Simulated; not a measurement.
Reactions of BFH$_{6}$OSi$_{2}$, SMILES `OB[SiH2][SiH2]F`.

Isolated molecules relaxed with PBE0-D4/def2-TZVP; ΔE leaves out vibrations. CCSD(T)/CBS is the MP2 limit (def2-TZVPP, def2-QZVPP) plus CCSD(T) − MP2 in def2-TZVPP, frozen cores. This one scheme is used for every species. Functionals use def2-TZVPP. One conformer a species, not always the lowest.

```json
{"reaction": "`OB[SiH2][SiH2]F` + NH₃ → `NBO` + `F[SiH2][SiH3]`", "CCSD(T)/CBS(def2) (kJ/mol)": "-127"}
{"reaction": "`OB[SiH2][SiH2]F` + `NCS` → `OBNCS` + `F[SiH2][SiH3]`", "CCSD(T)/CBS(def2) (kJ/mol)": "-135"}
{"reaction": "`OB[SiH2][SiH2]F` + `[AlH2][SH]` → `F[SiH2][S][AlH2]` + `OB[SiH3]`", "CCSD(T)/CBS(def2) (kJ/mol)": "-69"}
{"reaction": "`OB[SiH2][SiH2]F` + `BN` → `BN[SiH2]F` + `OB[SiH3]`", "CCSD(T)/CBS(def2) (kJ/mol)": "?"}
{"reaction": "`OB[SiH2][SiH2]F` + `BC[SiH2]O` → `BC[SiH2]BO` + `O[SiH2][SiH2]F`", "CCSD(T)/CBS(def2) (kJ/mol)": "?"}
{"reaction": "`OB[SiH2][SiH2]F` + CH₄ → `C[SiH2]BO` + `F[SiH3]`", "CCSD(T)/CBS(def2) (kJ/mol)": "14"}
{"reaction": "`OB[SiH2][SiH2]F` + `CCO` → `CCOBO` + `F[SiH2][SiH3]`", "CCSD(T)/CBS(def2) (kJ/mol)": "-155"}
{"reaction": "`OB[SiH2][SiH2]F` + `NCF` → `FCN[SiH2]F` + `OB[SiH3]`", "CCSD(T)/CBS(def2) (kJ/mol)": "?"}
{"reaction": "`OB[SiH2][SiH2]F` + `C[SiH2]C=O` → `O=C[SiH2][SiH2]F` + `C[SiH2]BO`", "CCSD(T)/CBS(def2) (kJ/mol)": "17"}
{"reaction": "`OB[SiH2][SiH2]F` + `OCO` → `OBOCO` + `F[SiH2][SiH3]`", "CCSD(T)/CBS(def2) (kJ/mol)": "-141"}
```

(1) Fill in the missing values. (An estimate is asked.)

Largest T1 diagnostic: 0.015, for `O=C[SiH2][SiH2]F`.

Answers

(1) The calculation gave: `OB[SiH2][SiH2]F` + `BN` → `BN[SiH2]F` + `OB[SiH3]`: -56.0 kJ/mol; `OB[SiH2][SiH2]F` + `BC[SiH2]O` → `BC[SiH2]BO` + `O[SiH2][SiH2]F`: +24.7 kJ/mol; `OB[SiH2][SiH2]F` + `NCF` → `FCN[SiH2]F` + `OB[SiH3]`: -60.6 kJ/mol.

Wall-clock times of runs on species here (4 to 13 atoms): PBE0-D4/def2-TZVPP single point (25 runs), 0.25 to 3.7 s each on 2 to 4 threads; MP2/def2-QZVPP single point (17 runs), 6 to 28 s each on 2 to 4 threads; PBE0-D4/def2-TZVP relaxation (25 runs), 0.85 to 53 s each on 2 to 4 threads; PBE0-D4/def2-TZVP vibrational analysis (16 runs), 1.7 s to 2.9 min each on 2 threads. They ran on various AMD EPYC, Arm Neoverse and Intel Xeon processors (where recorded). Some hosts were shared, so the times are rough. The program was a development build.
